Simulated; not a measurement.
Results of a calculation; reference values are marked as such.
Species: the indium ion In2+. Configuration: [Kr] 4d9.75 5s1 4f0.25 (fractional occupations, a model configuration). Code: a radial shooting solver on a logarithmic mesh with Libxc functionals. Model: scalar-relativistic Kohn-Sham, PBEsol, spin-polarised, spherical densities, finite nucleus; open shells are filled with parallel spins first (spin-orbit coupling, left out, can overturn this in heavy ions); Fermi nuclear charge, rms radius 4.6156 fm.

X-ray form factor f0, the Fourier transform of the density (f0(0) = 47):

sin(theta)/lambda (1/angstrom)  f0 (electrons)
0.05                                    46.291
0.1                                     44.607
0.15                                    42.310
0.2                                     39.632
0.25                                    36.838
0.3                                     34.115
0.4                                     29.269
0.5                                     25.439
0.6                                     22.561
0.8                                     18.722
1                                       16.021
1.25                                    13.071
1.5                                     10.497
2                                        7.099

The run behind this needed 0.29 s of wall time on one thread of Arm Neoverse N1. The host was shared with other jobs, which can slow a run.
